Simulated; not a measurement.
Z-matrix (Å, degrees):
```
O
Si 1 1.6528
Si 1 1.6529 2 141.92
H 2 1.4914 1 107.74 3 -178.80
H 3 1.4914 1 107.75 2 175.67
H 3 1.4960 5 109.76 1 -120.10
H 2 1.4962 4 109.75 1 120.15
H 2 1.4962 4 109.80 7 119.72
H 3 1.4964 5 109.77 6 -119.71
```
Charge +1, spin multiplicity 2.

The numbers are results of an electronic-structure code with frozen-core CCSD(T)/cc-pVTZ // PBE-D3(BJ)/def2-TZVP, not measurements. The geometry is that of the parent before the electron was removed.

| Property | Result |
|---|---|
| HF energy | -655.97680 Ha |
| MP2 correlation energy | -0.43619 Ha |

### Question
Estimate the CCSD correlation energy, the (T) correction, the total energy and the T1 diagnostic.

### Answer

```yaml
CCSD correlation energy: -0.50444 Ha
"(T) correction": -0.01754 Ha
CCSD(T) total energy: -656.49879 Ha
T1 diagnostic: 0.061
```
